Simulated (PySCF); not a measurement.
C₆H₆O₂Si.
Numbering: `[O:1]=[C:2]1[CH:3]=[CH:4][C:5]([SiH3:6])=[CH:7][C:8]1=[O:9]` (hydrogens: H10 on C3; H11 on C4; H12, H13, H14 on Si6; H15 on C7)

Level of theory: PBE0/def2-SV(P) geometry optimisation, gas phase (PySCF).

**Question.** What internal coordinates does the optimisation give?

**Answer.** 
```json
{"bond": "O1=C2", "length (bohr)": "2.283"}
{"bond": "C2–C3", "length (bohr)": "2.780"}
{"bond": "C3=C4", "length (bohr)": "2.550"}
{"bond": "C4–C5", "length (bohr)": "2.780"}
{"bond": "C5–Si6", "length (bohr)": "3.567"}
{"bond": "C5=C7", "length (bohr)": "2.563"}
{"bond": "C7–C8", "length (bohr)": "2.789"}
{"bond": "C8=O9", "length (bohr)": "2.283"}
{"bond": "C2–C8", "length (bohr)": "2.929"}
{"bond": "C3–H10", "length (bohr)": "2.068"}
{"bond": "C4–H11", "length (bohr)": "2.072"}
{"bond": "Si6–H12, Si6–H13, Si6–H14", "length (bohr)": "2.828"}
{"bond": "C7–H15", "length (bohr)": "2.070"}
```

Bonds in one row agree within 0.02 bohr and their mean is given. A selection of angles:
```json
{"angle": "O1–C2–C3", "degrees": "123.3"}
{"angle": "O1–C2–C8", "degrees": "119.9"}
{"angle": "C3–C2–C8", "degrees": "116.8"}
{"angle": "C2–C3–C4", "degrees": "120.8"}
{"angle": "C3–C4–C5", "degrees": "123.3"}
{"angle": "C4–C5–Si6", "degrees": "119.2"}
{"angle": "C4–C5–C7", "degrees": "120.0"}
{"angle": "Si6–C5–C7", "degrees": "120.8"}
{"angle": "C5–C7–C8", "degrees": "121.8"}
{"angle": "C7–C8–O9", "degrees": "122.7"}
{"angle": "C2–C8–C7", "degrees": "117.3"}
{"angle": "C2–C8–O9", "degrees": "120.0"}
```

Torsions: O1–C2–C3–C4 180° (antiperiplanar); C2–C3–C4–C5 0° (synperiplanar); C3–C4–C5–Si6 180° (antiperiplanar); C4–C5–C7–C8 0° (synperiplanar); C5–C7–C8–O9 180° (antiperiplanar); O1–C2–C8–C7 180° (antiperiplanar).

The 9 heavy atoms lie in one plane (0.001 Å rms). The 6-membered ring C2–C3–C4–C5–C7–C8 has internal angles of 116.8° to 123.3° (sum 720°, against 720° for a flat polygon); it is planar, 0.00 Å rms from its mean plane, widest ring torsion 0°. Si6 (SiH3 silicon) is tetrahedral (angles from 108.1° to 110.3°). The C–C distances run from 1.349 Å (C3=C4, drawn double) to 1.550 Å (C2–C8, drawn single), a spread of 0.201 Å.

Point group: Cs (tolerance 0.08 Å). No PBE0/def2-SV(P) frequencies stand behind this structure, so it isn't proved a minimum.

Run time: the PBE0/def2-SV(P) geometry optimisation behind this (15 atoms in its input) took 61 s on one thread of Arm Neoverse V1, with a peak memory of 0.61 GiB. The host was shared with other jobs, which can slow a run.
